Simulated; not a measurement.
Ionisation of the neptunium ion Np+, [Rn] 5f4 6d1 7s1, to [Rn] 5f5 as the strength of local exchange is varied. Calculated with a radial shooting solver on a logarithmic mesh with Libxc functionals: Dirac Kohn-Sham, Slater X-alpha exchange (alpha = 2/3 is LDA exchange), no correlation, spin-unpolarised, spherical densities, point nucleus; open shells are shared between the two j in proportion to 2j + 1.

alpha,E(Np+) (hartree),exchange (hartree),IE (eV),-e of the level emptied (eV),<r> of it (bohr)
0.561,-28781.4673,-389.2000,10.297,6.075 (6d5/2),3.178
0.667,-28855.1026,-463.9542,9.910,6.828 (6d5/2),3.051
0.729,-28898.2618,-507.8559,9.650,7.298 (6d5/2),2.982
0.778,-28932.4181,-542.6451,9.429,7.685 (6d5/2),2.930
0.879,-29002.9516,-614.6110,8.928,8.521 (6d5/2),2.830
0.88,-29003.6508,-615.3252,8.923,8.530 (6d5/2),2.829

NIST Atomic Spectra Database: 11.5 +/- 0.4 eV (semi-empirical). The central value is not met in this range of alpha. Spin polarisation and multiplet splitting are left out, so open shells lie too high by an amount that depends on their filling. Sharing an open shell by 2j + 1 raises it above the true ground level by a part of the spin-orbit splitting, which enters the differences from NIST.

Beside tabulated values, note that spin-unpolarised runs miss the spin-polarisation part of the exchange energy of open shells.

Cost: 12 timed runs behind this took 0.27 to 0.32 s of wall time each (median 0.3 s), on one thread (processor not recorded).
